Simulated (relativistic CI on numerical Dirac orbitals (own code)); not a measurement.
# Calculated levels, Ac XVIII

Method of calculation: Dirac-Coulomb-Breit CI, orbitals from a KLI potential per configuration, QED by a radiative potential, unscaled Slater integrals (own radial code, finite nucleus).

Configurations in the expansion (outside the closed core [Kr] 4d10 4f14): 5s²5p⁶5d⁴, 5s²5p⁶5d³5f, 5s²5p⁵5d⁵, 5s²5p⁶5d³6s, 5s²5p⁶5d³5g, 5s5p⁶5d⁵, 5s²5p⁶5d³6p, 5s²5p⁵5d⁴5f, 5s²5p⁶5d²5f6s, 5s²5p⁶5d²6s6p, 5s²5p⁶5d³6d, 5s²5p⁵5d⁴5g, 5s5p⁶5d⁴5f, 5s²5p⁵5d⁴6s, 5s²5p⁶5d³7s, 5s²5p⁶5d³6f, 5s²5p⁶5d³7p, 5s²5p⁶5d³8s, 5s²5p⁶5d²5f², 5s²5p⁶5d5f³, 5s²5p⁶5d5f²6s, 5s²5p⁶5d5f²5g, 5s²5p⁶5d5f²6p, 5s²5p⁶5d²6s², 5s²5p⁶5d5f6s², 5s²5p⁶5d5g6s², 5s²5p⁶5d6s²6p, 5p⁶5d⁶, 5p⁵5d⁷, 5s²5p⁶5d²6p², 5s²5p⁶5d5f6p², 5s²5p⁶5d6s6p², 5s²5p⁶5d5g6p², 5s²5p⁶5d6p³. Double excitations out of closed p, d and f shells are left out; levels of such configurations are missing from the list, as are those of other unlisted configurations, and high levels can miss mixing partners. These lack a partner that the ground configuration has and come out too high: 5s²5p⁵5d⁴5f, 5s²5p⁶5d³6d, 5s²5p⁵5d⁴5g, 5s5p⁶5d⁴5f, 5s²5p⁵5d⁴6s.

The lowest level is 5s²5p⁶5d⁴ ³P0, with 55 % of that term; Hund's rules for 5s²5p⁶5d⁴ give ⁵D with J = 0, of which the calculation keeps J, while another term leads.

| No. | Configuration | Term | J | E (cm⁻¹) | % | Landé g | Lifetime (s) | jj configuration (%) |
| --- | --- | --- | --- | --- | --- | --- | --- | --- |
| 1 | 5s²5p⁶5d⁴ | ³P | 0 | 0.0 | 55 |  |  | 5d3/2^4 (95) |
| 2 | 5s²5p⁶5d⁴ | ⁵D | 1 | 45392.7 | 66 | 1.499 | 3.78e-04 | 5d3/2^3 5d5/2 (95) |
| 3 | 5s²5p⁶5d⁴ | ⁵D | 2 | 65758.9 | 57 | 1.313 | 4.35e-03 | 5d3/2^3 5d5/2 (77) |
| 4 | 5s²5p⁶5d⁴ | ³F | 4 | 67524.5 | 29 | 1.100 |  | 5d3/2^3 5d5/2 (95) |
| 5 | 5s²5p⁶5d⁴ | ⁵D | 3 | 72851.8 | 34 | 1.209 | 1.13e-01 | 5d3/2^3 5d5/2 (82) |
| 6 | 5s²5p⁶5d⁴ | ⁵D | 0 | 108207.9 | 60 |  | 1.02e-04 | 5d3/2^2 5d5/2^2 (93) |
| 7 | 5s²5p⁶5d⁴ | ⁵D | 4 | 112524.7 | 41 | 1.160 | 3.55e-04 | 5d3/2^2 5d5/2^2 (93) |
| 8 | 5s²5p⁶5d⁴ | ⁵D | 2 | 113090.7 | 32 | 1.138 | 1.73e-04 | 5d3/2^2 5d5/2^2 (81) |
| 9 | 5s²5p⁶5d⁴ | ³G | 3 | 115465.1 | 42 | 1.109 | 3.25e-04 | 5d3/2^2 5d5/2^2 (81) |
| 10 | 5s²5p⁶5d⁴ | ³H | 5 | 123669.4 | 68 | 1.084 | 6.08e-04 | 5d3/2^2 5d5/2^2 (98) |
| 11 | 5s²5p⁶5d⁴ | ³P | 1 | 128693.5 | 48 | 1.157 | 2.35e-04 | 5d3/2^2 5d5/2^2 (90) |
| 12 | 5s²5p⁶5d⁴ | ³H | 6 | 129650.7 | 52 | 1.086 | 4.08e-01 | 5d3/2^2 5d5/2^2 (97) |
| 13 | 5s²5p⁶5d⁴ | ³G | 4 | 137194.9 | 58 | 1.033 | 1.30e-03 | 5d3/2^2 5d5/2^2 (95) |
| 14 | 5s²5p⁶5d⁴ | ³F | 3 | 137282.8 | 43 | 1.115 | 3.93e-04 | 5d3/2^2 5d5/2^2 (92) |
| 15 | 5s²5p⁶5d⁴ | ³D | 2 | 139080.2 | 35 | 1.103 | 9.68e-04 | 5d3/2^2 5d5/2^2 (93) |
| 16 | 5s²5p⁶5d⁴ | ³F | 2 | 161271.7 | 43 | 1.016 | 1.50e-04 | 5d3/2^2 5d5/2^2 (89) |
| 17 | 5s²5p⁶5d⁴ | ³F | 4 | 163331.8 | 56 | 1.234 | 3.03e-04 | 5d3/2^2 5d5/2^2 (65) |
| 18 | 5s²5p⁶5d⁴ | ³F | 3 | 179298.6 | 46 | 1.159 | 1.06e-04 | 5d3/2 5d5/2^3 (92) |
| 19 | 5s²5p⁶5d⁴ | ¹G | 4 | 181164.3 | 34 | 1.109 | 1.44e-04 | 5d3/2 5d5/2^3 (64) |
| 20 | 5s²5p⁶5d⁴ | ³P | 2 | 184365.2 | 45 | 1.227 | 1.12e-03 | 5d3/2^2 5d5/2^2 (80) |
| 21 | 5s²5p⁶5d⁴ | ³D | 1 | 187925.7 | 60 | 0.892 | 7.91e-05 | 5d3/2 5d5/2^3 (93) |
| 22 | 5s²5p⁶5d⁴ | ³G | 5 | 188346.1 | 68 | 1.147 | 2.26e-04 | 5d3/2 5d5/2^3 (98) |
| 23 | 5s²5p⁶5d⁴ | ¹I | 6 | 190812.2 | 52 | 1.078 | 2.49e-04 | 5d3/2 5d5/2^3 (97) |
| 24 | 5s²5p⁶5d⁴ | ³P | 0 | 199039.4 | 57 |  | 1.77e-04 | 5d3/2 5d5/2^3 (64) |
| 25 | 5s²5p⁶5d⁴ | ³F | 2 | 203898.8 | 53 | 1.027 | 1.14e-04 | 5d3/2 5d5/2^3 (82) |
| 26 | 5s²5p⁶5d⁴ | ¹F | 3 | 206275.5 | 39 | 1.087 | 1.62e-04 | 5d3/2 5d5/2^3 (95) |
| 27 | 5s²5p⁶5d⁴ | ¹S | 0 | 227110.1 | 65 |  | 2.60e-04 | 5d3/2^2 5d5/2^2 (53) |
| 28 | 5s²5p⁶5d⁴ | ³F | 3 | 229515.9 | 67 | 1.065 | 1.94e-04 | 5d3/2 5d5/2^3 (98) |
| 29 | 5s²5p⁶5d⁴ | ³P | 1 | 229716.9 | 92 | 1.448 | 1.21e-04 | 5d3/2 5d5/2^3 (96) |
| 30 | 5s²5p⁶5d⁴ | ¹G | 4 | 233556.3 | 73 | 1.040 | 1.28e-04 | 5d3/2 5d5/2^3 (91) |

Energies count from the lowest computed level; lifetimes are radiative, by E1, M1, E2, M2, E3 decay to levels of this space only; some are left blank where a channel outside the calculation adds to the decay or the decay crosses a small, uncertain gap. Filled j subshells are mostly left out of the jj labels.

The mean weight of the leading LS term, summed over parents, in these 30 levels is 52 %, and that of the leading jj configuration (from the same eigenvectors) 87 %, so jj coupling describes them better and the LS labels are nominal.

At this charge energies of transitions that change n are usually good to better than 1 %, and those within a shell (Δn = 0) to a few per cent. Terms inside the open d or f shell come out 10 to 20 % too wide with unscaled integrals.

LS names give the leading component of a level, which can be under half, so a name can repeat, a term be missing and a line seem to break the LS rules.

Timing: the run behind this needed 18 s on one thread of Arm Neoverse V1. The host was shared, so the time is rough.
